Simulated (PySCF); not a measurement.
## Unknowns

PySCF 2.14.0 with density-fitted response routines calculation with geometry from GFN2-xTB and NMR shieldings at PBE0/pcSseg-1/GIAO; non-relativistic Hamiltonian, no solvent, one conformer, averaged over atoms made equivalent by symmetry, fast rotation or ring inversion.

Referencing at the same level of theory: ¹H (σ = 31.72 ppm), ¹³C (σ = 186.93 ppm) against TMS. Where no couplings were computed, multiplicities follow the n + 1 count of equivalent neighbours, and m marks all less simple cases (inequivalent or close neighbours, rings, F or P nearby). Shifts are as computed. Against solution values, carbons near 30 ppm lie about +3 ppm off and those near 130 ppm about +5 ppm. Of 1211 compounds with measured shifts, 218 miss one by over three times the rms of a fit or turn the order of signals round; such compounds aren't used in these exercises. OH and NH positions are gas-phase values without hydrogen bonding to other molecules.

Question: C6H12N2. ¹H NMR (500 MHz, computed): δ 5.07 (br s, 2H), 2.17 (m, 2H), 2.01 (m, 2H), 1.63 (m, 2H), 1.58 (m, 2H), 1.57 (m, 2H). ¹³C{¹H} NMR (computed): δ 144.6, 41.9, 32.4, 31.1, 30.8, 25.4. Give a structure.

Answer: `NN=C1CCCCC1`. The formula gives 2 degrees of unsaturation (1 ring in the answer). 6 carbon signals for 6 carbons: no two carbons are equivalent. Carbon types of the structure: 1 × C, 5 × CH2, leaving 2 H on heteroatoms. δC 144.6: C=N carbon. δC 41.9, 32.4, 31.1, 30.8, 25.4: sp3 CH2 in a ring; a saturated carbon with 2 carbon neighbours and no heteroatom attached. δH 5.07: hydrogen on a nitrogen bonded to O or N; labile proton, position sensitive to the medium. δH 2.17, 2.01, 1.63, 1.58, 1.57: hydrogen on an sp3 CH2 in a ring.

This is the structure that produced the data.

Question: C4H6N2O. ¹H NMR (300 MHz, computed): δ 8.34 (s, 1H), 3.11 (q, 2H), 1.40 (t, 3H). ¹³C{¹H} NMR (computed): δ 188.7 (C), 163.0 (CH), 25.1 (CH2), 16.9 (CH3). Give a structure.

Answer: `o1c(CC)ncn1`. Rings plus π bonds: 3 (1 ring in the answer). 4 carbon signals for 4 carbons: no two carbons are equivalent. Carbon types of the structure: 1 × C, 1 × CH, 1 × CH2, 1 × CH3, which accounts for all hydrogens. δC 188.7: substituted aromatic carbon next to the ring oxygen. δC 163.0: aromatic CH between two ring heteroatoms. δC 25.1: sp3 CH2 on an aromatic ring; aliphatic region, no heteroatom directly attached. δC 16.9: methyl carbon; saturated and bonded to C and H only.

This is the structure that produced the data.

Of two timed runs behind this (PBE0/pcSseg-1 NMR shielding; inputs of 13 to 20 atoms), the shorter took 25 s of wall time and the longer 70 s, on one thread of Arm Neoverse N1. The hosts were shared, so the times are rough.
